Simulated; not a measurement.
Reactions of CH8Ge2O2 (`[CH3][Ge]([OH])([OH])[GeH3]`).

Program: an electronic-structure code. Geometries: PBE0-D4/def2-TZVP. ΔE: electronic, gas phase. CCSD(T)/CBS is the MP2 limit (def2-TZVPP, def2-QZVPP) plus CCSD(T) − MP2 in def2-TZVPP, frozen cores. This one scheme is used for every species. DFT in def2-TZVPP. For Ge outer-core shells are correlated without core-valence functions, which leaves a few kJ/mol of doubt a bond. Scalar relativity is left out up to krypton. Each species was taken in one conformer, which may not be the lowest.

```json
{"reaction": "`[CH3][Ge]([OH])([OH])[GeH3]` + H–F → `[CH3][Ge]([OH])([OH])[F]` + GeH₄", "CCSD(T)/CBS(def2) (kJ/mol)": "-60"}
{"reaction": "`[CH3][Ge]([OH])([OH])[GeH3]` + SiH₄ → `[CH3][Ge]([OH])([OH])[SiH3]` + GeH₄", "CCSD(T)/CBS(def2) (kJ/mol)": "14"}
{"reaction": "`[CH3][Ge]([OH])([OH])[GeH3]` → `[CH3][GeH3]` + `[OH][Ge][OH]`", "CCSD(T)/CBS(def2) (kJ/mol)": "?"}
{"reaction": "`[CH3][Ge]([OH])([OH])[GeH3]` + HCl → `[CH3][Ge]([OH])([OH])[Cl]` + GeH₄", "CCSD(T)/CBS(def2) (kJ/mol)": "-67"}
{"reaction": "`[CH3][Ge]([OH])([OH])[GeH3]` + H₂O → `[CH3][Ge]([OH])([OH])[OH]` + GeH₄", "CCSD(T)/CBS(def2) (kJ/mol)": "-27"}
```

(1) Fill in the missing values. (An estimate is asked.)

Largest T1 diagnostic: 0.015, for `[OH][Ge][OH]`.

## Answers

(1) The calculation gave: `[CH3][Ge]([OH])([OH])[GeH3]` → `[CH3][GeH3]` + `[OH][Ge][OH]`: +77.3 kJ/mol.

Wall-clock times of runs on species here (2 to 11 atoms): CCSD(T)/def2-QZVPP single point (5 runs), 0.75 to 33 s each on 2 threads; PBE0-D4/def2-TZVP vibrational analysis (10 runs), 0.8 s to 3.3 min each on 2 to 4 threads. They ran on AMD EPYC 7R43 or Intel Xeon 6975P-C (where recorded). Some hosts were shared with other jobs. The program was a development build.
